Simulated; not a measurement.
The same redistribution along the group Mg, Zn, Cd.

Gas-phase electronic energies from the program, PBE0-D4/def2-TZVP geometries. CCSD(T)/CBS adds triple-zeta CCSD(T) − MP2 to the extrapolated MP2 energy (def2 sets, frozen cores). def2 core potentials past Kr. For Cd, Mg, Sn outer-core shells are correlated without core-valence functions, which leaves a few kJ/mol of doubt a bond. Scalar relativity is left out up to krypton. Each species was taken in one conformer, which may not be the lowest.

**Question.** Order these by ΔE at CCSD(T)/CBS, lowest first. (Estimate.)
A. `C[S][Mg][NH2]` + `C[O][Sn][NH2]` → `C[O][Mg][NH2]` + `C[S][Sn][NH2]`
B. `C[S][Zn][NH2]` + `C[O][Sn][NH2]` → `C[O][Zn][NH2]` + `C[S][Sn][NH2]`
C. `C[S][Cd][NH2]` + `C[O][Sn][NH2]` → `C[O][Cd][NH2]` + `C[S][Sn][NH2]`

**Answer.** A (-7.5 kcal/mol), B (+6.5 kcal/mol), C (+13.0 kcal/mol).

Largest T1 diagnostic: 0.017, for `C[O][Sn][NH2]`.

Wall times of runs on species here: PBE0-D4/def2-TZVP vibrational analysis (8 runs), 45 s to 2.9 min each. They ran on 2 to 4 threads of various AMD EPYC and Arm Neoverse processors (where recorded). Some shared hosts; development build.
